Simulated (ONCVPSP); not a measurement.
## Hardness and transferability of assorted potentials

Generated with ld1.x 7.5 (TM, RRKJ, ultrasoft, PAW), atompaw 4.2 or ONCVPSP 4.0.1. The cutoff is in Ry: for ld1.x and atompaw files where the sum of valence levels is converged to 10 mRy in a Bessel basis, for ONCV files where the hardest occupied wave has 1 mHa per electron of residual kinetic energy. The error is the largest all-electron minus pseudo excitation energy over each file’s own test configurations (ionisations up to +4, promotions, holes and added fractions of an electron), all of which were solved. The labels leave out finer settings (local radius, basis sizes, second energies), which also bear on the numbers. Spin-polarised tests are not counted. The rows are a selection from randomly drawn settings: files with unsolved tests, undetermined cutoffs or missed reference levels are left out.

A true bound ghost makes a file unfit for plane-wave use even where its test errors are small: the radial tests pick states by their node count and pass the ghost by.

```tsv
element	potential	cutoff (Ry)	largest error (meV)	bound ghosts
Ga	ONCV, PW91, scalar-relativistic, rc 1.75/2.35/1.05 (spd), local smoothed, core correction yes, reference 3d10 4s1 4p2, qcut 3.3/3.8/13.6, projectors 3/3/3	177	-13	s
Rh	ONCV, LDA (Perdew-Zunger), non-relativistic, rc 1.85/1.95/1.90 (spd), local smoothed, core correction yes, reference 4d7, qcut 3.4/4.2/8.1, projectors 1/2/2	46	+222	p
Ag	ONCV, LDA (Perdew-Wang 92), scalar-relativistic, rc 1.60/1.32/1.70 (spd), local smoothed, core correction no, reference 4s2 4p6 4d10 5s1, qcut 9.3/6.3/10.6, projectors 2/1/2	63	-203	none
Au	ONCV, PBEsol, scalar-relativistic, rc 1.70/1.30/1.90 (spd), local smoothed, core correction no, reference 5s2 5p6 5d10 6s1, qcut 6.6/10.4/6.9, projectors 2/2/2	81	-13	s
Bi	ONCV, PBE, non-relativistic, rc 1.45/1.30/1.35 (spd), local smoothed, core correction yes, reference 5s2 5p6 5d10 6s2 6p2, qcut 8.1/13.3/6.1, projectors 2/2/2	104	-0.7	none
Np	ONCV, PBE, scalar-relativistic, rc 2.30/2.10/2.65/1.90 (spdf), local smoothed, core correction yes, reference 5f4 6s2 6p6 6d2 7s1, qcut 4.7/4/4/9.2, projectors 2/2/2/2	70	+116	s
```

Fill in the row for Os: ONCV, PBE, scalar-relativistic, rc 1.90/1.85/2.30 (spd), local p, core correction no, reference 5s2 5p6 5d6 6s2, qcut 5.5/6.5/5.7, projectors 2/0/2.

cutoff 26 Ry, largest error +272 meV, bound ghosts: none.

Fill in the row for Pt: ONCV, LDA (Perdew-Zunger), scalar-relativistic, rc 2.00/2.50/2.20 (spd), local smoothed, core correction no, reference 5d9 6p1, qcut 3/3.2/8.4, projectors 2/2/1.

cutoff 39 Ry, largest error -28 meV, bound ghosts: s.

Fill in the row for As: ONCV, PBE, scalar-relativistic, rc 1.70/1.50/0.65 (spd), local smoothed, core correction yes, reference 3d10 4s2 4p2, qcut 3.7/5.1/22.4, projectors 2/2/2.

cutoff 414 Ry, largest error -16 meV, bound ghosts: s, p.

Cost: 9 timed runs behind this took 2.9 to 7.6 s of wall time each (median 4.3 s), on one thread (processor not recorded). Launch command of the longest: `oncvpsp.x < Np.dat > Np.out`.
